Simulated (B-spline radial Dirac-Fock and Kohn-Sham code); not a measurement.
# Scattering functions of No⁷⁴⁺

System: the No⁷⁴⁺ ion, [Ar] 3d10.

Input file task.json (cfg lists n, l and occupation; rrms is the nuclear radius in fm):

```json
{"items": [{
  "Z": 102,
  "q": 74,
  "cfg": [[1, 0, 2], [2, 0, 2], [2, 1, 6], [3, 0, 2], [3, 1, 6], [3, 2, 10]],
  "A": 259,
  "rrms": 5.8989,
  "do": ["scatter"],
  "s": [0.0, 0.05, 0.1, 0.15, 0.2, 0.25, 0.3, 0.35, 0.4, 0.45, 0.5, 0.6, 0.7, 0.8, 0.9, 1.0, 1.1, 1.2, 1.4, 1.6, 1.8, 2.0, 2.5, 3.0, 3.5, 4.0, 5.0, 6.0],
  "pz": [0, 0.1, 0.14, 0.19, 0.27, 0.37, 0.52, 0.72, 1.0, 1.4, 1.9, 2.7, 3.8, 5.2, 7.3, 10.0, 14.0, 20.0, 27.0, 38.0, 52.0],
  "hv_scatter": [2000, 5000, 8047.8, 17479.3, 30000, 50000, 100000, 1000000]
}]}
```

Run with: `python xray_run.py task.json out`

Method: Dirac-Fock orbitals of the configuration average with a finite nucleus. Computed with a radial atomic solver. f₀ is the Fourier transform of the spherical electron density, S the Waller-Hartree incoherent function, and s = sin θ/λ.

```csv
s (Å⁻¹),f₀,S
0,28.000,0.000
0.05,27.994,0.005
0.1,27.976,0.021
0.15,27.945,0.047
0.2,27.903,0.083
0.25,27.849,0.129
0.3,27.782,0.185
0.35,27.704,0.251
0.4,27.615,0.327
0.45,27.513,0.413
0.5,27.401,0.508
0.6,27.143,0.725
0.7,26.842,0.977
0.8,26.501,1.262
0.9,26.121,1.577
1,25.705,1.919
1.1,25.256,2.286
1.2,24.777,2.675
1.4,23.739,3.507
1.6,22.616,4.393
1.8,21.433,5.312
2,20.214,6.244
2.5,17.158,8.535
3,14.317,10.651
3.5,11.877,12.530
4,9.913,14.174
5,7.307,16.874
6,5.932,18.967
```

f₀ starts at the number of electrons, 28, and has fallen to half at s ≈ 3.06 Å⁻¹. The sum of ⟨r²⟩ over the electrons is 0.3299 bohr².
